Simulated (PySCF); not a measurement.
C4H16Al2N2, charge +2, singlet, at a GFN2-xTB geometry of the parent state (such geometries of metal compounds can be far from the true shape) (a state made from the parent by changing its charge); CAMB3LYP/STO-3G in PySCF.

PySCF was given this input:
```python
from pyscf import gto, scf, dft

mol = gto.Mole()
mol.atom = '''
    Al    1.23554442    0.02487007   -0.44331905
    Al   -1.22773667   -0.12915149    0.44688127
    N    -0.11116846    1.48478174   -0.05071977
    C    -1.26465958    2.30434760    0.32879150
    C     0.90950603    2.43913357   -0.49082763
    H    -1.01007881    2.99048752    1.14363095
    H    -1.62546985    2.89358035   -0.52108011
    H    -2.08919934    1.66389262    0.67065507
    H     0.55984631    3.02288160   -1.34904614
    H     1.17433981    3.13177650    0.31525542
    H     1.82185954    1.90673576   -0.79262685
    H     2.41612440    0.13418615    0.56988475
    H     1.49748830   -0.03174414   -1.98055384
    N     0.11129554   -1.48647904    0.05077775
    C     0.58111339   -2.22129161    1.21613869
    C    -0.23807591   -2.36036559   -1.05963043
    H    -0.18851339   -2.90321232    1.59461903
    H     1.48178739   -2.80100414    0.98525960
    H     0.82256544   -1.49644135    1.99950535
    H     0.62632964   -2.94432361   -1.39486866
    H    -1.04366848   -3.05057418   -0.78537115
    H    -0.58067066   -1.73433958   -1.88914268
    H    -1.48615328   -0.11964800    1.98572536
    H    -2.40628089   -0.26565743   -0.56539372
'''
mol.basis = 'sto-3g'
mol.charge = 2
mol.verbose = 4
mol.build()

mf = dft.RKS(mol)
mf.xc = 'camb3lyp'
mf.kernel()
```

### Question
Write the output that PySCF gives for this input, abridged.

### Answer

```
PySCF version 2.14.0

[INPUT] verbose = 4
[INPUT] num. atoms = 24
[INPUT] num. electrons = 78
[INPUT] charge = 2
[INPUT] spin (= nelec alpha-beta = 2S) = 0
[INPUT] symmetry False subgroup None
[INPUT] Mole.unit = angstrom
[INPUT] Symbol           X                Y                Z      unit          X                Y                Z       unit  Magmom
[...]
nuclear repulsion = 582.098633440602
number of shells = 44
number of NR pGTOs = 192
number of NR cGTOs = 64
basis = sto-3g
ecp = {}

******** <class 'pyscf.dft.rks.RKS'> ********
method = RKS
initial guess = minao
damping factor = 0
level_shift factor = 0
DIIS = <class 'pyscf.scf.diis.CDIIS'>
diis_start_cycle = 1
diis_space = 8
diis_damp = 0
SCF conv_tol = 1e-09
SCF conv_tol_grad = None
SCF max_cycles = 50
direct_scf = True
direct_scf_tol = 1e-13
XC library pyscf.dft.libxc version 7.1.2
    S. Lehtola, C. Steigemann, M. J. T. Oliveira, and M. A. L. Marques,  SoftwareX 7, 1–5 (2018)
XC functionals = camb3lyp
    T. Yanai, D. P. Tew, and N. C. Handy,  Chem. Phys. Lett. 393, 51 (2004)
radial grids:
    Treutler-Ahlrichs [JCP 102, 346 (1995); DOI:10.1063/1.469408] (M4) radial grids

becke partition: Becke, JCP 88, 2547 (1988); DOI:10.1063/1.454033
pruning grids: <function nwchem_prune>
grids dens level: 3
symmetrized grids: False
atomic radii adjust function: <function treutler_atomic_radii_adjust>
small_rho_cutoff = 0
Set gradient conv threshold to 3.16228e-05
Initial guess from minao.
tot grids = 279568
init E= -747.846220926169
[...]
cycle= 1 E= -746.105389850057  delta_E= 1.74  |g|= 0.768  |ddm|= 5.55
[...]
cycle= 2 E= -745.265304555432  delta_E= 0.84  |g|= 1.65  |ddm|= 3.44
[...]
cycle= 3 E= -746.321597334276  delta_E= -1.06  |g|= 0.396  |ddm|= 3.03
[...]
cycle= 4 E= -746.360372727285  delta_E= -0.0388  |g|= 0.195  |ddm|= 0.646
[...]
cycle= 5 E= -746.375123137179  delta_E= -0.0148  |g|= 0.0602  |ddm|= 0.321
[...]
cycle= 6 E= -746.376317908538  delta_E= -0.00119  |g|= 0.0326  |ddm|= 0.131
[...]
cycle= 7 E= -746.376807448592  delta_E= -0.00049  |g|= 0.0263  |ddm|= 0.089
[...]
cycle= 8 E= -746.377395887479  delta_E= -0.000588  |g|= 0.0233  |ddm|= 0.0984
[...]
cycle= 9 E= -746.376375917822  delta_E= 0.00102  |g|= 0.0244  |ddm|= 0.214
[...]
cycle= 10 E= -746.376295504153  delta_E= 8.04e-05  |g|= 0.01  |ddm|= 0.167
[...]
cycle= 11 E= -746.376325207047  delta_E= -2.97e-05  |g|= 0.00257  |ddm|= 0.0177
[...]
cycle= 12 E= -746.376327387912  delta_E= -2.18e-06  |g|= 0.000846  |ddm|= 0.00439
[...]
cycle= 13 E= -746.376327512488  delta_E= -1.25e-07  |g|= 0.000342  |ddm|= 0.00425
[...]
cycle= 14 E= -746.376327545006  delta_E= -3.25e-08  |g|= 0.000183  |ddm|= 0.000335
[...]
cycle= 15 E= -746.376327548649  delta_E= -3.64e-09  |g|= 8.41e-05  |ddm|= 0.00139
[...]
cycle= 16 E= -746.37632754927  delta_E= -6.21e-10  |g|= 2.35e-05  |ddm|= 0.000632
[...]
Extra cycle  E= -746.376327549215  delta_E= 5.46e-11  |g|= 4.35e-05  |ddm|= 0.000124
converged SCF energy = -746.376327549215
```
